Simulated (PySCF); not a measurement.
This script is equivalent to a calculation on Rf⁹⁴⁺ (rutherfordium, charge +94).

```python
from pyscf import gto, scf, dft, mp, cc
mol = gto.M(atom="Rf 0 0 0", charge=94, spin=0, symmetry="D2h",
            basis=gto.etbs([(0, 17, 91, 2.2), (1, 14, 120, 2.2), (2, 5, 450, 2.4), (3, 5, 670, 2.4), (4, 4, 1000, 2.4)]),
            nucmod="G")
mf = scf.UHF(mol).sfx2c1e()
mf.irrep_nelec = {'Ag': (2, 2), 'B1u': (1, 1), 'B2u': (1, 1), 'B3u': (1, 1)}
mf.kernel()
```

**Question.** What total energy does it give?

**Answer.** -24270.72847 hartree (calculated).

**Question.** Which occupied shell lies highest, and where?

**Answer.** 2p, at -35087.7 eV.

Spin-orbit coupling, which splits the p, d and f shells strongly at this Z, is absent.
